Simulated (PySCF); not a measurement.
Gas-phase reaction: 6 CHF + C6H6 ⇌ C2F6 + 2 C5H6 (cyclopentadiene)

Energies from PySCF (xtb for GFN2), thermal terms from the rigid-rotor harmonic-oscillator model, ideal gas at 1 bar. † marks an energy on the PBE0/def2-TZVP geometry and frequencies; other levels use their own. MP2 freezes the core. All species are closed-shell singlets. CHF: computed as isolated molecules; such fragments, hydroxides, amides, oligomers or adducts are transient or little studied in the gas. MP2 isn't extrapolated to the basis-set limit; its ΔH°(298 K) is -2210.8 kJ in def2-SVP and -2162.0 kJ in def2-TZVPP. The harmonic model lacks anharmonicity and excited electronic states, which grow with temperature; levels with a mode under 35 cm⁻¹ are left out. Internal rotation in C2F6 is treated as a harmonic vibration of one conformer, which makes the entropy rough. Warning, point group unlike the PBE0 one: C5H6 (cyclopentadiene) (GFN2-xTB).

ΔH° and ΔS° at 298 K: BLYP/def2-TZVP† -1881 kJ, -729 J/K; GFN2-xTB -2183 kJ, -703 J/K; MP2/def2-SVP† -2211 kJ, -729 J/K; PBE/def2-SVP -2198 kJ, -724 J/K.

Q: With the heat capacities included, give log10 K (1 bar) at 500, 600, 800, 1400, 1600 K from BLYP/def2-TZVP†, GFN2-xTB, MP2/def2-SVP†, PBE/def2-SVP.

A: 
| T (K) | BLYP/def2-TZVP† | GFN2-xTB | MP2/def2-SVP† | PBE/def2-SVP |
|---|---|---|---|---|
| 500 | 158.3 | 191.3 | 192.8 | 191.8 |
| 600 | 125.6 | 153.3 | 154.3 | 153.5 |
| 800 | 84.7 | 105.9 | 106.2 | 105.8 |
| 1400 | 32.6 | 45.4 | 44.9 | 44.9 |
| 1600 | 24.0 | 35.5 | 34.8 | 34.8 |
